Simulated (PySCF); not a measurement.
H₃ClO₂SSi (SMILES O[Si](O)(S)Cl), singlet, geometry from GFN2-xTB; M062X/6-31G, SS(V)PE(n-hexane) (PySCF).

Input for PySCF:
```python
from pyscf import gto, scf, dft, solvent

mol = gto.Mole()
mol.atom = '''
    O     0.05710761   -0.81059753   -1.63332814
    Si    0.03039560   -0.33345742   -0.09460735
    O     0.34591804   -1.62144003    0.83152809
    S     1.57541490    1.12882407    0.16140566
    Cl   -1.78610166    0.43367429    0.35538332
    H    -0.12510957   -1.71511959   -1.87792569
    H     0.48558017   -1.54779019    1.77192428
    H     1.14687538    1.95396604   -0.77910242
'''
mol.basis = '6-31g'
mol.verbose = 4
mol.build()

mf = dft.RKS(mol)
mf.xc = 'm062x'
mf = mf.PCM()
mf.with_solvent.method = 'SS(V)PE'
mf.with_solvent.eps = 1.8819
mf.kernel()
```

It wrote (shortened):

```
PySCF version 2.14.0

[INPUT] verbose = 4
[INPUT] num. atoms = 8
[INPUT] num. electrons = 66
[INPUT] charge = 0
[INPUT] spin (= nelec alpha-beta = 2S) = 0
[INPUT] symmetry False subgroup None
[INPUT] Mole.unit = angstrom
[INPUT] Symbol           X                Y                Z      unit          X                Y                Z       unit  Magmom
[...]
nuclear repulsion = 380.907127169508
number of shells = 37
number of NR pGTOs = 194
number of NR cGTOs = 63
basis = 6-31g
ecp = {}

******** <class 'pyscf.solvent._attach_solvent.PCMRKS'> ********
method = PCMRKS
initial guess = minao
damping factor = 0
level_shift factor = 0
DIIS = <class 'pyscf.scf.diis.CDIIS'>
diis_start_cycle = 1
diis_space = 8
diis_damp = 0
SCF conv_tol = 1e-09
SCF conv_tol_grad = None
SCF max_cycles = 50
direct_scf = True
direct_scf_tol = 1e-13
XC library pyscf.dft.libxc version 7.1.2
    S. Lehtola, C. Steigemann, M. J. T. Oliveira, and M. A. L. Marques,  SoftwareX 7, 1–5 (2018)
XC functionals = m062x
    Y. Zhao and D. G. Truhlar,  Theor. Chem. Acc. 120, 215 (2008)
    Y. Zhao and D. G. Truhlar,  Theor. Chem. Acc. 120, 215 (2008)
radial grids:
    Treutler-Ahlrichs [JCP 102, 346 (1995); DOI:10.1063/1.469408] (M4) radial grids

becke partition: Becke, JCP 88, 2547 (1988); DOI:10.1063/1.454033
pruning grids: <function nwchem_prune>
grids dens level: 3
symmetrized grids: False
atomic radii adjust function: <function treutler_atomic_radii_adjust>
small_rho_cutoff = 0
******** <class 'pyscf.solvent.pcm.PCM'> (In testing) ********

WARN: PCM is an experimental feature. It is still in testing.
Features and APIs may be changed in the future.

lebedev_order = 29 (302 grids per sphere)
eps = 1.8819
frozen = False
Set gradient conv threshold to 3.16228e-05
Initial guess from minao.
tot grids = 114528
PCM E_diel = -0.000138691003727565
Solvent Energy = -0.000138691003727565
init E= -1300.76493981546
[...]
PCM E_diel = -0.011523839017313
Solvent Energy = -0.011523839017313
cycle= 1 E= -1299.80405451172  delta_E= 0.961  |g|= 0.799  |ddm|= 2.79
[...]
PCM E_diel = -0.00664709685294461
Solvent Energy = -0.00664709685294461
cycle= 2 E= -1299.81286804159  delta_E= -0.00881  |g|= 0.863  |ddm|= 1.67
[...]
PCM E_diel = -0.00757676314434372
Solvent Energy = -0.00757676314434372
cycle= 3 E= -1299.95241988956  delta_E= -0.14  |g|= 0.0722  |ddm|= 0.782
[...]
PCM E_diel = -0.00774027565109423
Solvent Energy = -0.00774027565109423
cycle= 4 E= -1299.95373641175  delta_E= -0.00132  |g|= 0.0203  |ddm|= 0.131
[...]
PCM E_diel = -0.00769310237043927
Solvent Energy = -0.00769310237043927
cycle= 5 E= -1299.95386974035  delta_E= -0.000133  |g|= 0.00225  |ddm|= 0.0339
[...]
PCM E_diel = -0.00769582881209792
Solvent Energy = -0.00769582881209792
cycle= 6 E= -1299.95387063326  delta_E= -8.93e-07  |g|= 0.0018  |ddm|= 0.00432
[...]
PCM E_diel = -0.00769564213723113
Solvent Energy = -0.00769564213723113
cycle= 7 E= -1299.95387126004  delta_E= -6.27e-07  |g|= 0.000211  |ddm|= 0.00168
[...]
PCM E_diel = -0.00769568386549999
Solvent Energy = -0.00769568386549999
cycle= 8 E= -1299.95387127565  delta_E= -1.56e-08  |g|= 3.34e-05  |ddm|= 0.000476
[...]
PCM E_diel = -0.00769579951643342
Solvent Energy = -0.00769579951643342
cycle= 9 E= -1299.95387127637  delta_E= -7.2e-10  |g|= 7.27e-06  |ddm|= 0.000114
[...]
PCM E_diel = -0.00769579119618715
Solvent Energy = -0.00769579119618715
Extra cycle  E= -1299.95387127639  delta_E= -2.64e-11  |g|= 5.08e-06  |ddm|= 2.23e-05
converged SCF energy = -1299.95387127639
```
